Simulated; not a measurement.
A set of 12 reactions (group exchange), with CCSD(T)/CBS values in kJ/mol:

```csv
reaction,ΔE
`C=C[CH2][SnH3]` + `C[SiH2]Cl` → `C[SiH](Cl)[SnH3]` + `C=CC`,-39.1
`BB(F)OC` + CH₄ → `BB(C)OC` + H–F,143.1
`O/C=N/[CH2][AlH2]` + `C[O][GeH3]` → `C[O][GeH2][AlH2]` + `C/N=C/O`,-35.6
`O[SiH2]O[SiH]1C=C1` + `CC=N` → `C1=C[SiH2]1` + `CC(=N)O[SiH2]O`,114.4
`NC[SiH]([SiH3])S` + `OCO` → `OC(O)[SiH3]` + `NC[SiH2]S`,35.8
`B[NH][AlH][Cl]` + `C/C=N/C` → `B/C=N/C` + `C[NH][AlH][Cl]`,182.2
`S[SiH2]C1BC1` + `CCF` → `C[C@@H](F)[C@@H]1BC1` + `[SiH3]S`,49.6
`OB(F)O[SiH3]` + CH₄ → `CB(F)O[SiH3]` + H₂O,119.6
`C[CH](S)[SbH2]` + `C=N[SiH2]N` → `C=N[SiH2][SbH2]` + `CC(N)S`,63.4
`[SiH3]/C=C/[SiH3]` + `CCBr` → `[SiH3]CCBr` + `C=C[SiH3]`,7.6
`[OH][Sn][OH]` + `SC1CCCC1` → `[OH][Sn][SH]` + `OC1CCCC1`,11.7
`O[SiH](F)[TeH]` + `BC` → `CB[TeH]` + `O[SiH2]F`,-24.6
```

Gas-phase electronic energies from the program, PBE0-D4/def2-TZVP geometries. CCSD(T)/CBS adds triple-zeta CCSD(T) − MP2 to the extrapolated MP2 energy (def2 sets, frozen cores). This one scheme is used for every species. Double bonds are as drawn, so ΔE can hold a change between cis and trans. DFT in def2-TZVPP. def2 core potentials past Kr. For Br, Ge, Sb, Sn, Te outer-core shells are correlated without core-valence functions, which leaves a few kJ/mol of doubt a bond. Scalar relativity is left out up to krypton. Each species was taken in one conformer, which may not be the lowest. Close contacts that the SMILES don't draw, and that count in the energies: H···Al 1.99 Å in `B[NH][AlH][Cl]`.

Problem. Give the mean, mean absolute and largest difference (level minus CCSD(T)/CBS, kJ/mol) for: PBE-D4, r2SCAN-D4, PBE0-D4, ωB97X-V, PBE, r2SCAN, PBE0, MP2/def2-TZVPP, SCS-MP2/def2-TZVPP, CCSD(T)/def2-TZVPP, HF/def2-QZVPP, SCS-MP2/def2-QZVPP, HF/CBS(def2), CCSD/CBS(def2). (Estimate.)

Solution. The program gave:
| level | mean | mean absolute | largest |
| --- | --- | --- | --- |
| PBE-D4 | -4.8 | 7.6 | -23.6 |
| r2SCAN-D4 | -0.6 | 6.0 | -13.9 |
| PBE0-D4 | -3.3 | 7.1 | -17.6 |
| ωB97X-V | -1.2 | 4.6 | -12.0 |
| PBE | -4.8 | 6.9 | -21.9 |
| r2SCAN | -0.6 | 6.0 | -13.4 |
| PBE0 | -3.3 | 6.9 | -18.2 |
| MP2/def2-TZVPP | 2.6 | 3.8 | 7.5 |
| SCS-MP2/def2-TZVPP | 2.4 | 4.4 | 7.9 |
| CCSD(T)/def2-TZVPP | -0.4 | 2.4 | -4.6 |
| HF/def2-QZVPP | 2.7 | 10.7 | 28.9 |
| SCS-MP2/def2-QZVPP | 2.9 | 4.4 | 8.5 |
| HF/CBS(def2) | 2.8 | 10.7 | 28.9 |
| CCSD/CBS(def2) | 0.4 | 1.7 | 5.1 |

The largest T1 diagnostic in the set is 0.018, for `[OH][Sn][OH]` (customary mark 0.02).

CCSD(T)/CBS is a level of theory with its own doubt, and the functionals carry their triple-zeta basis error, so these figures describe this set and don't rank the functionals.

Wall times of runs on species here (2 to 16 atoms): PBE-D4/def2-TZVPP single point (47 runs), 0.2 to 8.5 s each on 2 to 4 threads, plus one NVIDIA H100 GPU for 4 of the runs; CCSD(T)/def2-QZVPP single point (6 runs), 0.75 s to 1.9 min each on 2 threads, plus one NVIDIA H100 GPU for 3 of the runs; MP2/def2-QZVPP single point (41 runs), 4.3 to 42 s each on 2 to 4 threads, plus one NVIDIA H100 GPU for 4 of the runs; PBE0-D4/def2-TZVP vibrational analysis (35 runs), 0.8 s to 13 min each on 2 to 4 threads, plus one NVIDIA H100 GPU for 3 of the runs. They ran on various AMD EPYC, Arm Neoverse and Intel Xeon processors (where recorded). Some hosts and some GPUs were shared, and the program was a development build.
